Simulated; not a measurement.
Question: These are the eigenvalues of the occupied orbitals of an atom or ion with whole-number occupations (Ry). Method: Dirac Kohn-Sham, BLYP, spin-unpolarised, spherical densities, finite nucleus; Fermi nuclear charge, rms radius of each element as measured or else 0.836 A^(1/3) + 0.57 fm; computed with a radial shooting solver on a logarithmic mesh with Libxc functionals.

1s1/2: -13734.02
2s1/2: -2785.138
2p1/2: -2714.655
2p3/2: -1957.532
3s1/2: -750.7857
3p1/2: -715.8663
3p3/2: -533.2713
3d3/2: -477.9503
3d5/2: -446.3735
4s1/2: -219.7326
4p1/2: -202.6023
4p3/2: -150.8016
4d3/2: -123.9891
4d5/2: -115.5368
4f5/2: -80.31968
4f7/2: -77.84325
5s1/2: -63.23731
5p1/2: -55.60741
5p3/2: -40.88206
5d3/2: -29.72391
5d5/2: -27.62303
6s1/2: -18.73507
6p1/2: -15.96751
5f5/2: -14.50894
5f7/2: -14.07046
6p3/2: -12.72041
6d3/2: -9.23770

Which element is it, and in what charge state? The configuration may be excited.

Answer: Z = 111, roentgenium, charge +9: Rg9+ in [Hg] 5f14 6p(1/2: 2, 3/2: 3) 6d(3/2: 3, 5/2: 0). The list shows which subshells hold electrons but not how many an open one holds; the 1s level, -6867 hartree, gives Z - s = 117.2 by -(Z - s)^2/2, which with screening and relativity narrows Z to a few neighbours, and the depths of the outer levels then fix element, charge and occupations together.

The calculation behind this took 0.28 s of wall time on one thread (processor not recorded).
